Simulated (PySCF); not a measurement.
Finite-field polarisability of Os⁺ (osmium, charge +1)

[Xe] 4f14 5d6 6s1, high-spin 6D determinant. Calculation: PySCF 2.14, in def2-TZVPPD with the def2 core potential (60 electrons) (6s5p3d2f1g, 59 functions); scalar relativity through the core potential. Frozen: 5s2 5p6. Energy changes in a uniform field (μhartree):

| axis | F (au) | HF | MP2 | CCSD | CCSD(T) |
| --- | --- | --- | --- | --- | --- |
| x | 0.0026 | -101.062 | -89.984 | -92.886 | -92.720 |
| x | 0.0052 | -404.298 | -360.011 | -371.602 | -370.939 |
| z | 0.0026 | -101.419 | -88.649 | -91.225 | -90.840 |
| z | 0.0052 | -405.709 | -354.670 | -364.953 | -363.416 |

By symmetry the remaining axis equals x.

(1) Derive α along x at CCSD(T) from the two fields.

(2) And the mean polarisability at each level?

Spin-orbit coupling, absent here, splits the open shell strongly.

## Answers

(1) With ΔE = −αF²/2 − γF⁴/24, α = −(16 ΔE(F) − ΔE(2F))/(6F²) = 27.43 bohr³.

(2) The components xx, yy, zz at CCSD(T) are 27.43, 27.43, 26.87, the third axis being equal by symmetry to one of the two computed. Means: HF 29.93, MP2 26.49, CCSD 27.32, CCSD(T) 27.25 bohr³.
